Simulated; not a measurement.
Consider the formal exchange of groups at a Ga–F bond: `[F][GaH][SeH]` + `CCl` → `Cl[CH2][GaH][SeH]` + H–F.

Program: an electronic-structure code. Geometries: PBE0-D4/def2-TZVP. ΔE: electronic, gas phase. CCSD(T)/CBS is the MP2 limit (def2-TZVPP, def2-QZVPP) plus CCSD(T) − MP2 in def2-TZVPP, frozen cores. This one scheme is used for every species. DFT in def2-TZVPP. B3LYP here is the variant with VWN-RPA as its local correlation; programs differ in this. For Ga, Se outer-core shells are correlated without core-valence functions, which leaves a few kJ/mol of doubt a bond. Scalar relativity is left out up to krypton. One conformer a species, not always the lowest.

`[F][GaH][SeH]`:

```xyz
5

F     0.062    2.117   -0.674
Ga   -0.363    0.490   -0.174
Se    1.500   -0.777    0.320
H    -1.864    0.109   -0.124
H     0.664   -1.939    0.653
```

`CCl`:

Z-matrix (Å, degrees):
```
C
Cl 1 1.773
H 1 1.088 2 108.6
H 1 1.087 2 108.7 3 -120.0
H 1 1.088 2 108.7 3 120.0
```

`Cl[CH2][GaH][SeH]`:

```xyz
8

Cl   -0.670    2.151   -0.332
C     0.584    0.970    0.186
Ga   -0.514   -0.614    0.631
Se   -0.682   -2.324   -0.933
H     1.116    1.411    1.027
H     1.267    0.833   -0.650
H    -1.355   -0.747    1.935
H     0.253   -1.680   -1.865
```

H–F:

```xyz
2

F     0.075   -0.452   -0.036
H    -0.075    0.452    0.036
```

CCSD(T)/CBS gives +97.0 kJ/mol.

(1) Another level gave +110.6 kJ/mol. Which?
A. CCSD(T)/def2-TZVPP
B. B3LYP-D4/def2-TZVPP
C. HF/def2-TZVPP
D. B2PLYP/def2-TZVPP

Largest T1 diagnostic among the species: 0.012.

Answers

(1) B. B3LYP-D4 110.6, CCSD(T)/def2-TZVPP 102.6, HF/def2-TZVPP 133.3, B2PLYP 115.7 kJ/mol.

The D4 term adds −10.6 kJ/mol with B3LYP and −6.0 kJ/mol with PBE0; it sums over pairs of atoms, weighted by their polarisabilities, and B3LYP, whose exchange is more repulsive, gets the larger term. In def2-TZVPP, CCSD(T) changes the Hartree–Fock value by −30.8 kJ/mol (the triples alone add −3.6 kJ/mol) and MP2 changes it by −33.5 kJ/mol.

CCSD(T)/CBS has its own doubt, a few kJ/mol and more with outer-core shells, so smaller differences from it don't rank the levels.

Wall-clock times of runs on species here (2 to 8 atoms): PBE0-D4/def2-TZVPP single point (4 runs), 0.15 to 2.6 s each on 2 to 4 threads; B3LYP-D4/def2-TZVPP single point (4 runs), 0.25 to 3.9 s each on 2 to 4 threads; CCSD(T)/def2-TZVPP single point (4 runs), 0.25 to 51 s each on 2 to 4 threads, plus one NVIDIA H100 GPU for one of the runs; PBE0-D4/def2-TZVP relaxation (4 runs), 0.76 to 25 s each on 2 to 4 threads; PBE0-D4/def2-TZVP vibrational analysis (3 runs), 1.2 to 61 s each on 2 threads; MP2/def2-QZVPP single point, 17 s on 4 threads. The processor was Intel Xeon 6975P-C (where recorded). Some hosts and some GPUs were shared, so the times are rough. The program was a development build.
